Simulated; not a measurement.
Harmonic frequencies (cm⁻¹) at PBE0-D4/def2-TZVP from the program: 41, 89, 97, 272, 386, 421, 451, 573, 609, 704, 1106, 1167, 1333, 2037, 3112.

Each molecule was computed in one conformer, which needn't be the lowest.

Question: Which molecule is it?
A. `F[CH](Cl)[GaH][Cl]`
B. `BrC1=NCO1`
C. `CSSS`
D. `OBB(O)F`

Answer: A.

Wall times of runs on species here: PBE0-D4/def2-TZVP vibrational analysis (4 runs), 43 s to 2.3 min each. They ran on 2 to 4 threads of various AMD EPYC, Arm Neoverse and Intel Xeon processors. Shared hosts; development build.
